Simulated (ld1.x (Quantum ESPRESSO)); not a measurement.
## neptunium: PAW pseudisation with PBEsol, scalar-relativistic reference atom.

Np, PAW, made with ld1.x (Quantum ESPRESSO) 7.5 (PBEsol, scalar-relativistic). Core [Xe] 4f14 5d10, reference 5f4 6s2 6p6 6d1 7s1 7p0 (charge +1). Waves: 6s (bound): rcut 2.05, rcutus 2.65 bohr; 7s (bound): rcut 2.05, rcutus 2.65 bohr; 6p (bound): rcut 3.00, rcutus 3.60 bohr; 7p (bound, empty): rcut 3.00, rcutus 3.60 bohr; 6d (bound): rcut 2.80, rcutus 3.15 bohr; 6d channel at 1.65 Ry: rcut 2.80, rcutus 3.15 bohr; 5f (bound): rcut 1.95, rcutus 2.05 bohr; 5f channel at 0.15 Ry: rcut 1.95, rcutus 2.05 bohr. Local part: all-electron potential smoothed inside 3.45 bohr (lloc = -1). Core correction: Bessel-smoothed model core, default radius (core density twice the valence density). Augmentation charge: BG, radius 1.60 bohr.

* Cutoffs needed: 30 Ry and 50 Ry (the cutoffs (Ry, on a coarse ladder) from which the occupation-weighted sum of valence levels, in a spherical-Bessel basis at the reference potential, stays within 10 and 1 mRy of its value at 400 Ry)
* Ghost test: no extra level below or beside the all-electron valence levels (s, p, d, f tested) (spherical-Bessel basis up to 400 Ry, 20 bohr box)
* Configuration tests: test run stopped at test 1 of 7 (negative rho)
* Lowest eigenvalue of the overlap operator: 0.13 (s channel)

The run behind this took 1.9 s (wall time) on one thread (processor not recorded).
